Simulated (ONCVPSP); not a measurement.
## PBE ONCV dataset for palladium, scalar-relativistic all-electron reference.

Pd, optimised norm-conserving Vanderbilt (ONCV), made with ONCVPSP 4.0.1 (PBE, scalar-relativistic). Core [Ar] 3d10, reference 4s2 4p6 4d8 (charge +2). Waves: 4s: rc 0.90 bohr, ncon 4, nbas 7, qcut 9 1/bohr, 2 projectors, debl 2.2 Ha; 4p: rc 1.50 bohr, ncon 5, nbas 10, qcut 8.1 1/bohr, 2 projectors, debl 2.5 Ha; 4d: rc 2.00 bohr, ncon 3, nbas 8, qcut 9.4 1/bohr, 3 projectors, debl 3.1 Ha. Local part: polynomial inside 0.65 bohr (lpopt 1, dvloc0 1 Ha). Core correction: Teter function fitted to the true core (icmod 2), fcfact 0.55.

All-electron outer shells of the reference configuration (PBE, scalar-relativistic, ld1.x):

```tsv
shell	level (eV)	outermost node (bohr)	outermost maximum (bohr)
4s	-110.48	0.45	0.85
4p	-76.10	0.46	0.91
4d	-27.33	0.45	1.07
```

(1) Does this generation succeed?

Answers

(1) No. ONCVPSP 4.0.1 stopped with "ERROR pspot: first pseudo wave function has node, program will stop": the optimised pseudo-wave of the first projector has a node, so the radial equation cannot be inverted for a potential. It happened in the s channel.

Cost: the ONCVPSP run behind this lasted 0.22 s of wall time on one thread (processor not recorded).
